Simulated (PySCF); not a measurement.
C₃H₇O₂, charge -1, singlet, at a GFN2-xTB geometry (a state made from the parent by changing its charge) (in this run its highest filled SCF level lies above zero, so its values depend strongly on the basis, on diffuse functions most of all), with bond 12-4 at 1.3 times its length; PySCF with DF-PBE0/cc-pVDZ.

The PySCF input:
```python
from pyscf import gto, scf, dft

mol = gto.M(
    atom='''
C     1.97773645    0.37732039    0.06576678
O     1.17788326   -0.60494902   -0.51743340
C    -0.19546229   -0.21479237   -0.66583173
C    -1.02995615    0.04689024    0.64236821
O    -2.29363174    0.24498665    0.40611482
H     1.89310648    1.33391365   -0.47278045
H     1.71951790    0.55392028    1.11650170
H     3.01068901    0.02232612    0.00599687
H    -0.66224896   -1.04470813   -1.20093556
H    -0.24875420    0.68322052   -1.30180775
H    -0.79392121   -0.85256159    1.31869963
H    -0.34921532    1.19113495    1.32966067
''',
    basis='cc-pvdz',
    charge=-1,
    verbose=4,
)

mf = dft.RKS(mol)
mf.xc = 'pbe0'
mf.init_guess = '1e'
mf = mf.density_fit(auxbasis='def2-universal-jkfit')
mf = mf.newton()
mf.kernel()
mf.analyze()
```

Output, abridged:

```
PySCF version 2.14.0

[INPUT] verbose = 4
[INPUT] num. atoms = 12
[INPUT] num. electrons = 42
[INPUT] charge = -1
[INPUT] spin (= nelec alpha-beta = 2S) = 0
[INPUT] symmetry False subgroup None
[INPUT] Mole.unit = angstrom
[INPUT] Symbol           X                Y                Z      unit          X                Y                Z       unit  Magmom
[INPUT]  1 C      1.977736450000   0.377320390000   0.065766780000 AA    3.737380237070   0.713032198314   0.124281202295 Bohr   0.0
[INPUT]  2 O      1.177883260000  -0.604949020000  -0.517433400000 AA    2.225876768110  -1.143187967124  -0.977807413703 Bohr   0.0
[INPUT]  3 C     -0.195462290000  -0.214792370000  -0.665831730000 AA   -0.369370195780  -0.405898752946  -1.258239614745 Bohr   0.0
[INPUT]  4 C     -1.029956150000   0.046890240000   0.642368210000 AA   -1.946335043811   0.088609711515   1.213899988027 Bohr   0.0
[INPUT]  5 O     -2.293631740000   0.244986650000   0.406114820000 AA   -4.334335819210   0.462957672675   0.767445784927 Bohr   0.0
[INPUT]  6 H      1.893106480000   1.333913650000  -0.472780450000 AA    3.577452771839   2.520731472319  -0.893425567549 Bohr   0.0
[INPUT]  7 H      1.719517900000   0.553920280000   1.116501700000 AA    3.249417897287   1.046757624042   2.109882430611 Bohr   0.0
[INPUT]  8 H      3.010689010000   0.022326120000   0.005996870000 AA    5.689377675138   0.042190252224   0.011332441905 Bohr   0.0
[INPUT]  9 H     -0.662248960000  -1.044708130000  -1.200935560000 AA   -1.251469160678  -1.974212245807  -2.269439301651 Bohr   0.0
[INPUT] 10 H     -0.248754200000   0.683220520000  -1.301807750000 AA   -0.470077310335   1.291099665483  -2.460060114336 Bohr   0.0
[INPUT] 11 H     -0.793921210000  -0.852561590000   1.318699630000 AA   -1.500293651383  -1.611107909424   2.491981141265 Bohr   0.0
[INPUT] 12 H     -0.349215320000   1.191134950000   1.329660670000 AA   -0.659921313302   2.250918832897   2.512694504906 Bohr   0.0

nuclear repulsion = 180.096048457019
number of shells = 46
number of NR pGTOs = 179
number of NR cGTOs = 105
basis = cc-pvdz
ecp = {}

******** <class 'pyscf.soscf.newton_ah.SecondOrderDFRKS'> ********
method = SecondOrderDFRKS
initial guess = 1e
damping factor = 0
level_shift factor = 0
DIIS = <class 'pyscf.scf.diis.CDIIS'>
diis_start_cycle = 1
diis_space = 8
diis_damp = 0
SCF conv_tol = 1e-09
SCF conv_tol_grad = None
SCF max_cycles = 50
direct_scf = False
XC library pyscf.dft.libxc version 7.1.2
    S. Lehtola, C. Steigemann, M. J. T. Oliveira, and M. A. L. Marques,  SoftwareX 7, 1–5 (2018)
XC functionals = pbe0
    C. Adamo and V. Barone,  J. Chem. Phys. 110, 6158 (1999)
    M. Ernzerhof and G. E. Scuseria,  J. Chem. Phys. 110, 5029 (1999)
radial grids:
    Treutler-Ahlrichs [JCP 102, 346 (1995); DOI:10.1063/1.469408] (M4) radial grids

becke partition: Becke, JCP 88, 2547 (1988); DOI:10.1063/1.454033
pruning grids: <function nwchem_prune>
grids dens level: 3
symmetrized grids: False
atomic radii adjust function: <function treutler_atomic_radii_adjust>
small_rho_cutoff = 0
******** <class 'pyscf.df.df_jk.DFRKS'> Newton solver flags ********
SCF tol = 1e-09
conv_tol_grad = None
max. SCF cycles = 50
direct_scf = False
max_cycle_inner = 12
max_stepsize = 0.05
ah_start_tol = 1e+09
ah_level_shift = 0
ah_conv_tol = 1e-12
ah_lindep = 1e-14
ah_start_cycle = 1
ah_max_cycle = 40
ah_grad_trust_region = 2.5
kf_interval = 4
kf_trust_region = 5
canonicalization = True
Set conv_tol_grad to 3.16228e-05
Initial guess from hcore.
  HOMO = -13.7021575632138  LUMO = -13.3492732363024  gap/eV = 9.60247
tot grids = 139176
******** <class 'pyscf.df.df.DF'> ********
auxbasis = def2-universal-jkfit
  HOMO = 0.429572526990708  LUMO = 0.484587356546949  gap/eV = 1.49703
Initial guess E= -160.41517514499  |g|= 11.1868
macro= 0  E= -179.35765025614  delta_E= -18.9425  |g|= 12.8188  3 KF 15 JK
macro= 1  E= -240.762000147708  delta_E= -61.4043  |g|= 10.9827  3 KF 15 JK
macro= 2  E= -257.016083024506  delta_E= -16.2541  |g|= 5.26303  3 KF 15 JK
macro= 3  E= -266.52955229733  delta_E= -9.51347  |g|= 1.6143  3 KF 15 JK
macro= 4  E= -268.408023826379  delta_E= -1.87847  |g|= 0.435775  2 KF 11 JK
macro= 5  E= -268.441136643216  delta_E= -0.0331128  |g|= 0.49897  3 KF 12 JK
macro= 6  E= -268.414177135847  delta_E= 0.0269595  |g|= 0.30629  2 KF 6 JK
macro= 7  E= -268.60304828165  delta_E= -0.188871  |g|= 0.145227  3 KF 11 JK
macro= 8  E= -268.605389633524  delta_E= -0.00234135  |g|= 4.16288e-05  5 KF 25 JK
macro= 9  E= -268.605389633523  delta_E= 1.47793e-12  |g|= 1.00003e-05  1 KF 2 JK
Canonicalize SCF orbitals
macro X = 10  E=-268.605389633523  |g|= 1.00003e-05  total 29 KF 138 JK
converged SCF energy = -268.605389633523
**** SCF Summaries ****
Total Energy =                        -268.605389633522577
Nuclear Repulsion Energy =             180.096048457018668
One-electron Energy =                 -731.579698954893388
Two-electron Energy =                  282.878260864352114
Two-electron Coulomb Energy =          318.836022436077201
DFT Exchange-Correlation Energy =      -35.957761571725108
HOMO-LUMO gap [eV] =                     1.497029763879365
**** MO energy ****
MO #1   energy= -19.048458796574   occ= 2
MO #2   energy= -18.8904170834532  occ= 2
MO #3   energy= -10.1165876286364  occ= 2
MO #4   energy= -10.0817269582485  occ= 2
MO #5   energy= -10.0737659645654  occ= 2
MO #6   energy= -0.892620241617775 occ= 2
MO #7   energy= -0.738723558839101 occ= 2
MO #8   energy= -0.576125997367934 occ= 2
MO #9   energy= -0.491494567133506 occ= 2
MO #10  energy= -0.375827784401385 occ= 2
MO #11  energy= -0.324097281645051 occ= 2
MO #12  energy= -0.320980040681361 occ= 2
MO #13  energy= -0.288811793870219 occ= 2
MO #14  energy= -0.230052995767024 occ= 2
MO #15  energy= -0.199372889770838 occ= 2
MO #16  energy= -0.184960233291338 occ= 2
MO #17  energy= -0.144963629340356 occ= 2
MO #18  energy= -0.131106333218386 occ= 2
MO #19  energy= -0.101927431918972 occ= 2
MO #20  energy= 0.0183594361737457 occ= 2
MO #21  energy= 0.0233393294963752 occ= 2
MO #22  energy= 0.224937422145223  occ= 0
MO #23  energy= 0.257890437769369  occ= 0
MO #24  energy= 0.268807189817395  occ= 0
MO #25  energy= 0.284969290090996  occ= 0
MO #26  energy= 0.305145223678409  occ= 0
MO #27  energy= 0.306402557372929  occ= 0
MO #28  energy= 0.324984698506839  occ= 0
MO #29  energy= 0.351949527404524  occ= 0
 ** Mulliken pop on meta-lowdin orthogonal AOs  **
 ** Mulliken pop  **
 ** Mulliken atomic charges  **
charge of    0C =     -0.07698
charge of    1O =     -0.42683
charge of    2C =     -0.00030
charge of    3C =      0.13439
charge of    4O =     -0.71909
charge of    5H =      0.06308
charge of    6H =      0.09334
charge of    7H =      0.07080
charge of    8H =      0.07766
charge of    9H =      0.04958
charge of   10H =     -0.02651
charge of   11H =     -0.23912

WARN: System has nonzero charge -1; the dipole moment is origin-dependent.
Location of origin: [0. 0. 0.]

Dipole moment(X, Y, Z, Debye):  5.79654, -0.92567, -2.18512
```
